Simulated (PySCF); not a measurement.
PySCF input:

```python
from pyscf import gto, scf, dft

mol = gto.M(
    atom='''
    C    -1.53987489    0.03915439    0.09174102
    C    -0.36193975   -0.37539377   -0.77845974
    C     0.96532681   -0.11600465   -0.24776119
    O     1.20764649    0.42101830    0.86771278
    H    -1.54887711   -0.49308341    1.04573096
    H    -1.55404977    1.11655263    0.27192710
    H    -2.47047873   -0.20749115   -0.41510041
    H    -0.37059478    0.09573811   -1.77631676
    H    -0.36563074   -1.44897971   -1.03372118
    H     1.86558377   -0.37963425   -0.80217097
    H     0.40180237    0.66221553    1.37482849
    ''',
    basis='def2-tzvpd',
    charge=1,
    spin=0,
    verbose=4,
)

mf = scf.RHF(mol).density_fit(auxbasis='def2-universal-jkfit')
mf.conv_tol = 1e-9
mf.max_cycle = 100
mf.max_memory = 1500
mf.kernel()
if not mf.converged:
    mf = mf.newton()
    mf.kernel(mf.make_rdm1())
mf.analyze()
```

Which total energy does the run end on?

-192.34827 Eh (HF/def2-TZVPD).
